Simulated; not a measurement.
Results of a calculation; reference values are marked as such.
The berkelium ion Bk4+, configuration [Rn] 5f7.

Code: a radial shooting solver on a logarithmic mesh with Libxc functionals. Model: Dirac Kohn-Sham, PBE, spin-unpolarised, spherical densities, finite nucleus; open shells are shared between the two j in proportion to 2j + 1; Fermi nuclear charge, rms radius 5.82 fm (estimated from 0.836 A^(1/3) + 0.57 fm).

Energy parts (hartree):
total: -32196.0583
kinetic: 40596.6871
electron-nucleus: -84028.7037
Hartree: 11763.0725
exchange-correlation: -527.1142

Orbitals (lengths in bohr, moments of r in powers of bohr; r(max) is where P^2 peaks):
orbital  occ.  eigenvalue (hartree)   <1/r>    r(max)       <r^4>      <r^2>
1s1/2       2             -4841.538   135.0  0.007362   1.474e-07  0.0002249
2s1/2       2             -924.2696   34.58   0.04472  0.00001943   0.003282
2p1/2       2             -894.1455   34.60   0.03138  0.00001089   0.002229
2p3/2       4             -710.5473   24.24   0.04098  0.00002260   0.003388
3s1/2       2             -238.5001   12.50    0.1266   0.0006894    0.02127
3p1/2       2             -224.4816   12.43    0.1167   0.0005773    0.01897
3p3/2       4             -181.5931   9.677    0.1356   0.0009810    0.02503
3d3/2       4             -159.3532   9.581    0.1039   0.0006120    0.01865
3d5/2       6             -150.9252   9.058    0.1088   0.0007098    0.02024
4s1/2       2             -63.85194   5.367    0.2809     0.01361    0.09752
4p1/2       2             -57.37453   5.262    0.2762     0.01364    0.09650
4p3/2       4             -45.89514   4.319    0.3123     0.02190     0.1228
4d3/2       4             -35.59597   4.144    0.2992     0.02226     0.1204
4d5/2       6             -33.52511   3.960    0.3094     0.02527     0.1286
4f5/2       6             -19.96218   3.713    0.2599     0.02458     0.1185
4f7/2       8             -19.39863   3.644    0.2642     0.02611     0.1223
5s1/2       2             -15.78420   2.421    0.5755      0.2289     0.4048
5p1/2       2             -13.15681   2.311    0.5886      0.2672     0.4336
5p3/2       4             -10.26248   1.956    0.6612      0.4321     0.5512
5d3/2       4              -6.39399   1.739    0.7041      0.6791     0.6737
5d5/2       6              -5.95988   1.668    0.7270      0.7810     0.7218
6s1/2       2              -3.55846   1.036     1.202       5.003      1.880
6p1/2       2              -2.75135  0.9322     1.296       7.476      2.274
6p3/2       4              -2.23916  0.7893     1.482       12.94      2.994
5f5/2       3              -1.77040   1.192    0.8740       3.898      1.445
5f7/2       4              -1.70837   1.164    0.8905       4.303      1.514

The highest occupied level is 5f7/2 at -46.487 eV. For comparison, the ionisation energy in NIST's Atomic Spectra Database is 56 eV (theoretical). In exact Kohn-Sham theory the highest level is minus the ionisation energy, but local and semilocal functionals leave it too shallow, through self-interaction and a potential that decays too fast; potentials with the right tail come closer. The density falls to 0.001 e/bohr^3 at r = 3.27 bohr.

Beside tabulated values, note that spin-unpolarised runs miss the spin-polarisation part of the exchange energy of open shells.

Timing: the run behind this needed 0.16 s of wall time on one thread (processor not recorded).
